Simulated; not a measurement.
The numbers below are computed, except where a source is named.
Exchange energies: the exact (Fock) value of the Kohn-Sham orbitals and density-functional approximations, as 100 (|E| - |E exact|)/|E exact|, negative where the magnitude is too small. Species: Li2+ 1s1; Pa90+ 1s1; Ar [Ar]; Og [Rn] 5f14 6d10 7s2 7p6. Code: a radial shooting solver on a logarithmic mesh with Libxc functionals. Model: non-relativistic Kohn-Sham, PBE, spin-polarised, spherical densities, point nucleus. Every spin shell is full or empty, so the densities are truly spherical. Functionals are evaluated on that one density, not self-consistently.

| functional | Li2+ | Pa90+ | Ar | Og |
|---|---|---|---|---|
| exact (hartree) | -0.931374 | -28.4312 | -30.1460 | -645.760 |
| LDA | -14.16 | -14.23 | -7.61 | -3.22 |
| PBE | -1.95 | -2.09 | -0.55 | -0.36 |
| RPBE | -0.26 | -0.41 | -0.04 | -0.28 |
| WC | -3.92 | -4.04 | -1.51 | -0.56 |
| AM05 | -10.95 | -11.02 | -6.72 | -3.09 |
| SOGGA | -6.45 | -6.56 | -3.41 | -1.57 |
| revTPSS | +0.06 | 0.00 | -0.52 | -0.90 |
| SCAN | +0.07 | 0.00 | +0.31 | -0.09 |
| Tao-Mo | +0.10 | 0.00 | -0.20 | -0.85 |

Cost: 4 timed runs behind this needed 0.08 to 0.55 s of wall time each, on one thread (processor not recorded).
